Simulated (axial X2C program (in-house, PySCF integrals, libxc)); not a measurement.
Values are calculated unless marked as measured or tabulated.
## FlCl: input and output

Program: an in-house relativistic program for diatomic molecules.

Input file and command:
```json
{"zs": [114, 17], "q": 0, "bas": ["dyall-v2z", "dyall-v2z"], "levels": ["PBE0", "HF", "r2SCAN", "PBE50"], "cc": false, "r0": 2.42, "npts": 10, "nst": 2, "ntry": 6, "opt": {"cfac": 1.5}}
```
```bash
python so2c.py task.json out
```

Keys: zs atomic numbers; q charge; bas basis sets; levels methods; cc coupled cluster on or off; r0 starting distance in Å; npts points on the curve; nst determinants followed; ntry starts of the search; cfac factor on the speed of light (100 gives the non-relativistic limit). HF also brings MP2.

Output of the PBE50 step, scalar-relativistic, at R = 2.647 Å for the state M_S = 1/2, Λ = 1. It starts from PBE0 orbitals of this distance.

```
spin-free X2C-1e  PBE50
basis functions 177  fitting functions 1013  grid points 5081
iter        total energy     max residual
   1     -45479.364822733     3.42e-01
   2     -45479.369810278     2.47e-03
   3     -45479.369869337     1.78e-03
   4     -45479.369906006     4.72e-04
   5     -45479.369908693     1.05e-04
   6     -45479.369908871     2.94e-05
   7     -45479.369908925     1.50e-05
   8     -45479.369908932     5.61e-06
   9     -45479.369908933     1.59e-06
converged
one-electron -62604.77259475  Coulomb 17423.89840233  exact exchange -338.83998051  xc functional -347.09262106  nuclear repulsion 387.43688506
```
Energies are in hartree; totals compare only within one Hamiltonian and basis.

Time and hardware: a run of the calculation behind this (2 atoms in its input) needed 6.1 s of wall time on one thread of Intel Xeon at 2.3 GHz. The host was shared, so the time is rough.
